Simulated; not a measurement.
Values are calculated unless marked as measured or tabulated.
Fr V, configuration [Hg] 6p3 (the NIST ground configuration).

Code: a radial shooting solver on a logarithmic mesh with Libxc functionals. Model: scalar-relativistic Kohn-Sham, Wu-Cohen GGA, spin-polarised, spherical densities, finite nucleus; open shells are filled with parallel spins first (spin-orbit coupling, left out, can overturn this in heavy ions); Fermi nuclear charge, rms radius 5.6951 fm.

Energy parts (hartree):
| part | energy |
|---|---|
| total | -24243.3253 |
| kinetic | 27885.8384 |
| electron-nucleus | -60752.9631 |
| Hartree | 9048.8381 |
| exchange-correlation | -425.0386 |

Orbitals (lengths in bohr, moments of r in powers of bohr; <r^-3> diverges for s and p1/2; r(max) is where P^2 peaks):
| orbital | occ. | eigenvalue (hartree) | <r^4> | <r^-3> | r(max) |
|---|---|---|---|---|---|
| 1s up | 1 | -3724.257 | 2.626e-07 | - | 0.008957 |
| 1s down | 1 | -3724.253 | 2.626e-07 | - | 0.008957 |
| 2s up | 1 | -682.6136 | 0.00003692 | - | 0.05254 |
| 2s down | 1 | -682.6119 | 0.00003692 | - | 0.05254 |
| 2p up | 3 | -577.6188 | 0.00003194 | 37590 | 0.04426 |
| 2p down | 3 | -577.6161 | 0.00003194 | 37590 | 0.04426 |
| 3s up | 1 | -169.5171 | 0.001311 | - | 0.1483 |
| 3s down | 1 | -169.5148 | 0.001311 | - | 0.1483 |
| 3p up | 3 | -139.9087 | 0.001506 | 8921 | 0.1497 |
| 3p down | 3 | -139.9061 | 0.001506 | 8921 | 0.1497 |
| 3d up | 5 | -111.9011 | 0.001158 | 1039 | 0.1221 |
| 3d down | 5 | -111.8987 | 0.001158 | 1039 | 0.1221 |
| 4s up | 1 | -42.14067 | 0.02747 | - | 0.3317 |
| 4s down | 1 | -42.13686 | 0.02747 | - | 0.3317 |
| 4p up | 3 | -32.44339 | 0.03738 | 2271 | 0.3519 |
| 4p down | 3 | -32.43936 | 0.03737 | 2271 | 0.3519 |
| 4d up | 5 | -21.91059 | 0.04836 | 237.8 | 0.3561 |
| 4d down | 5 | -21.90617 | 0.04834 | 237.8 | 0.3561 |
| 4f up | 7 | -10.47686 | 0.06413 | 51.11 | 0.3141 |
| 4f down | 7 | -10.47210 | 0.06406 | 51.13 | 0.3141 |
| 5s up | 1 | -9.63424 | 0.5579 | - | 0.7036 |
| 5s down | 1 | -9.62371 | 0.5568 | - | 0.7037 |
| 5p up | 3 | -6.76380 | 0.9385 | 487.0 | 0.7819 |
| 5p down | 3 | -6.75238 | 0.9308 | 487.5 | 0.7821 |
| 5d up | 5 | -3.59894 | 2.260 | 38.62 | 0.9061 |
| 5d down | 5 | -3.57754 | 2.178 | 39.06 | 0.9051 |
| 5f up | 0 | -1.02781 | 32.08 | 2.432 | 1.471 |
| 5f down | 0 | -0.94944 | 31.93 | 2.648 | 1.401 |
| 6s up | 1 | -2.46385 | 14.00 | - | 1.555 |
| 6s down | 1 | -2.37531 | 13.62 | - | 1.538 |
| 6p up | 3 | -1.78427 | 28.18 | 81.31 | 1.838 |
| 6p down | 0 | -1.68024 | 28.75 | 83.00 | 1.820 |
| 7s up | 0 | -0.98849 | 222.8 | - | 3.288 |

The highest occupied level is 6p up at -48.552 eV. The density falls to 0.001 e/bohr^3 at r = 3.55 bohr. For comparison, the ionisation energy in NIST's Atomic Spectra Database is 50 eV (theoretical). In exact Kohn-Sham theory the highest level is minus the ionisation energy, but local and semilocal functionals leave it too shallow, through self-interaction and a potential that decays too fast; potentials with the right tail come closer. The electron density at the nucleus is 4.456e+06 e/bohr^3 (large components only). Spin moment in Bohr magnetons: 3. The spin density at the nucleus is -31.85 e/bohr^3 (1s -2.43, 2s 0.80, 3s 0.85, 4s 0.36, 5s 0.43, 6s -31.84). Summed over all electrons, <r^2> = 43.85 bohr^2, which gives a Langevin (diamagnetic) susceptibility term of -34.7 x 10^-6 cm^3/mol.

The calculation behind this took 0.33 s of wall time on one thread (processor not recorded).
